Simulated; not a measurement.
## Worked example: the barrier

An elementary step of C2H8OSi, closed shell (C₂H₈OSi (C[SiH](C)O) → C₂H₆Si (C[Si]C) + H₂O (still joined by a long Si–O bond); bonds formed: O2–H3; bonds broken: Si1–H3; bonds weakened to dative contacts: Si1–O2). “Start” is the structure reached by relaxing down from the saddle towards the reactants; PBE0-D4/def2-TZVP structures. The saddle:

| atom | x (Å) | y (Å) | z (Å) |
| --- | --- | --- | --- |
| Si1 | -0.7015 | 0.1926 | 0.2683 |
| O2 | -0.9428 | -1.6655 | -0.1872 |
| H3 | -1.8019 | -1.0319 | 0.4324 |
| C4 | 0.8971 | 0.1458 | 1.2631 |
| C5 | -0.2407 | 0.9229 | -1.3980 |
| H6 | -0.4948 | -2.2501 | 0.4390 |
| H7 | 1.2232 | 1.1648 | 1.4941 |
| H8 | 1.6961 | -0.3330 | 0.6848 |
| H9 | 0.7815 | -0.3801 | 2.2134 |
| H10 | 0.0310 | 1.9770 | -1.2853 |
| H11 | 0.6208 | 0.3928 | -1.8176 |
| H12 | -1.0678 | 0.8646 | -2.1070 |

Computed with an electronic-structure code (basis: def2-TZVPP and def2-QZVPP); correlated methods freeze the cores.

Energies in eV:

| quantity | saddle | start |
| --- | --- | --- |
| Hartree–Fock, triple zeta (X = 3) | -12086.64259 | -12091.13944 |
| Hartree–Fock, quadruple zeta (X = 4) | -12087.10136 | -12091.60208 |
| MP2 correlation, X = 3 | -20.58567 | -19.79010 |
| MP2 correlation, X = 4 | -22.00413 | -21.20470 |
| CCSD(T) correlation, X = 3 | -22.54548 | -21.72096 |

Question: Work out the barrier at the basis limit: extrapolate Hartree–Fock as E(X) = E∞ + A exp(−7.88 √X) and the MP2 correlation as E(X) = E∞ + B X^−2.97 (the exponents that Neese and Valeev fitted for def2-TZVPP and QZVPP), then add CCSD(T) − MP2 in triple zeta.

Answer: Each step is linear, so take the differences first (saddle − start): Hartree–Fock 4.49685 (X = 3) and 4.50072 (X = 4); MP2 correlation -0.79557 and -0.79943; CCSD(T) correlation -0.82452.
Two points give E∞ = E(4) + w [E(4) − E(3)], with w = 1/(exp(7.88 (2 − √3)) − 1) = 0.1377 for Hartree–Fock and w = 1/((4/3)^2.97 − 1) = 0.7407 for the correlation.
Hartree–Fock: 4.50072 + 0.1377 × 0.00387 = 4.5013 eV.
MP2 correlation: -0.79943 + 0.7407 × (-0.00386) = -0.8023 eV.
CCSD(T) − MP2: -0.82452 − (-0.79557) = -0.0290 eV.
Sum: 4.5013 + (-0.8023) + (-0.0290) = 3.6700 eV, or 84.63 kcal/mol. Plain CCSD(T) in triple zeta gives 3.6723 eV, so the larger basis shifts the result by -0.0023 eV.

T1 diagnostic: at most 0.014. The restricted Hartree–Fock reference is unstable towards an unrestricted one at one or more of these structures.

Losses and insertions of silylenes and their heavier kin drive the gas-phase chemistry of silicon and germanium vapour deposition.

For scale, one of the runs: CCSD(T)/def2-TZVPP, 247 basis functions, launched by `dft run in.yaml --threads 4 --pin off --events-out ev --progress --plain --max-ram 9574MiB`. Time: 120 s of wall clock on 4 CPU threads of an Arm Neoverse V1; the host was shared. Peak host memory: 5.1 GiB.
